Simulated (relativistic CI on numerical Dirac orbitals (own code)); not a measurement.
# Electric-dipole lines of Ds¹⁰¹⁺

Method of calculation: Dirac-Coulomb-Breit CI, KLI orbitals optimised for each configuration, a model potential for QED, unscaled Slater integrals (own radial code, finite nucleus).

Configurations in the expansion (outside the closed core 1s2): 2s2 2p5, 2s 2p6, 2s2 2p4 3s, 2s2 2p4 3p, 2s2 2p4 3d, 2p6 3s, 2s 2p5 3s, 2p6 3p, 2p6 3d, 2s2 2p4 4s, 2s 2p5 3p, 2s2 2p4 4p, 2s2 2p3 3s2, 2s2 2p4 4d, 2s2 2p4 4f, 2s 2p5 3d. Levels of other configurations are missing.

```tsv
λ vac (nm)	Lower	Upper	A (s⁻¹)	log gf	S velocity/length
0.03954	2s2 2p5 2P°_3/2 [1]	2s2 2p4 3d 2D_3/2 [89]	1.09e+16	0.01	0.99
0.03955	2s2 2p5 2P°_3/2 [1]	2s2 2p4 3d 2F_5/2 [88]	7.41e+15	0.02	0.99
0.05642	2s2 2p5 2P°_1/2 [2]	2s2 2p4 3d 2P_1/2 [101]	1.49e+16	0.15	0.99
0.05643	2s2 2p5 2P°_3/2 [1]	2s2 2p4 3d 2D_5/2 [25]	4.60e+15	0.12	1.00
0.05643	2s2 2p5 2P°_1/2 [2]	2s2 2p4 3d 2D_3/2 [100]	1.49e+16	0.45	0.99
0.05644	2s 2p6 2S_1/2 [3]	2s 2p5 3d 2P°_3/2 [119]	1.05e+16	0.30	0.99
0.05662	2s2 2p5 2P°_3/2 [1]	2s2 2p4 3d 2P_3/2 [24]	1.04e+16	0.30	0.99
0.05662	2s2 2p5 2P°_3/2 [1]	2s2 2p4 3d 2D_5/2 [23]	9.53e+15	0.44	1.00
0.05675	2s 2p6 2S_1/2 [3]	2s 2p5 3d 2P°_1/2 [116]	1.49e+16	0.16	0.99
0.15914	2s2 2p4 3p 4D°_7/2 [10]	2s2 2p4 4d 4F_9/2 [52]	7.40e+14	0.45	0.99
0.15916	2s2 2p4 3p 2D°_5/2 [11]	2s2 2p4 4d 2F_7/2 [53]	5.72e+14	0.24	0.99
0.16321	2s2 2p4 3d 2F_7/2 [15]	2s2 2p4 4f 2G°_9/2 [58]	1.51e+15	0.78	1.00
0.16327	2s2 2p4 3d 2D_3/2 [19]	2s2 2p4 4f 2F°_5/2 [72]	1.32e+15	0.50	1.00
0.16328	2s2 2p4 3d 4D_5/2 [16]	2s2 2p4 4f 2G°_7/2 [59]	1.15e+15	0.57	1.00
0.17317	2s2 2p4 3d 4F_9/2 [20]	2s2 2p4 4f 4G°_11/2 [67]	1.51e+15	0.91	1.00
0.17319	2s2 2p4 3d 2F_7/2 [21]	2s2 2p4 4f 2G°_9/2 [68]	1.31e+15	0.77	1.00
0.17365	2s2 2p4 3d 2D_5/2 [25]	2s2 2p4 4f 2F°_7/2 [73]	1.48e+15	0.73	1.00
0.17461	2s2 2p4 3d 2D_5/2 [23]	2s2 2p4 4f 2F°_7/2 [69]	1.13e+15	0.62	1.00
0.39820	2s2 2p4 3s 4P_5/2 [4]	2s2 2p4 3p 4D°_7/2 [10]	1.18e+14	0.35	1.02
0.40035	2s2 2p4 3p 2D°_5/2 [7]	2s2 2p4 3d 2F_7/2 [15]	8.55e+13	0.22	1.05
```

Terms are leading LS components. Brackets give the number of a level in order of energy, since labels repeat. The list gives strong lines, with weight on those to low levels, among the lowest 128 of 205 levels, so that lines to higher ones, which can be the strongest, are missing. Levels whose partners in the same complex of configurations lie outside the list can be far off, and so can their lines. Rates are taken at the computed energies, electric ones in the length gauge. A velocity-to-length ratio far from 1 marks an uncertain rate.

At this charge energies of transitions that change n are usually good to better than 1 %, and those within a shell (Δn = 0) to a few per cent.

LS names give the leading component of a level, which can be under half, so a name can repeat, a term be missing and a line seem to break the LS rules.

Cost: the calculation behind this needed 0.61 s (wall time) on one thread (processor not recorded).
